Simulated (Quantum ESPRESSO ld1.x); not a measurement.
All-electron atom: Bk II in [Xe] 4f14 5d10 5f9 6s1.75 6p6 7s1.25 (fractional occupations, a model configuration). Calculated with ld1.x of Quantum ESPRESSO 7.5: scalar-relativistic Kohn-Sham, exchange-only B88, spin-unpolarised, spherical densities, point nucleus.

Radial electron density D(r) = 4 pi r^2 rho(r):

r (bohr)  D(r) (e/bohr)
0.002273          73.52
0.002689          85.74
0.003155          97.88
0.003732          110.6
0.00438           121.9
0.005181          132.0
0.006129          139.2
0.007193          142.5
0.008508          142.0
0.009985          138.0
0.01181           131.6
0.01386           126.1
0.0164            124.3
0.0194            130.0
0.02276           143.3
0.02692           163.4
0.0316            182.2
0.03738           193.3
0.04386           190.3
0.05189           174.8
0.06138           158.0
0.07203           154.0
0.0852            167.0
0.09999           184.3
0.1183            186.1
0.1388            163.8
0.1642            131.8
0.1942            118.8
0.2279            129.1
0.2696            139.0
0.3164            124.6
0.3743            89.39
0.4392            60.41
0.5196            48.37
0.6146            46.53
0.7213            42.11
0.8532            32.77
1.001             24.02
1.184             17.63
1.39              13.29
1.644             9.256
1.945             5.697
2.283             3.210
2.7               1.669
3.169            0.9328
3.748            0.5403
4.399            0.3106
5.203            0.1483
6.155           0.05530
7.223           0.01629
8.545          0.003184
10.03         0.0004574

D(r) has 4 maxima, at r = 0.00767, 0.0392, 0.110, 0.267 bohr, and minima at 0.0159, 0.0692, 0.193 bohr, inside which lie 1.83, 10.78, 30.19 electrons.

Timing: the calculation behind this took 1.4 s of wall time on one thread (processor not recorded).
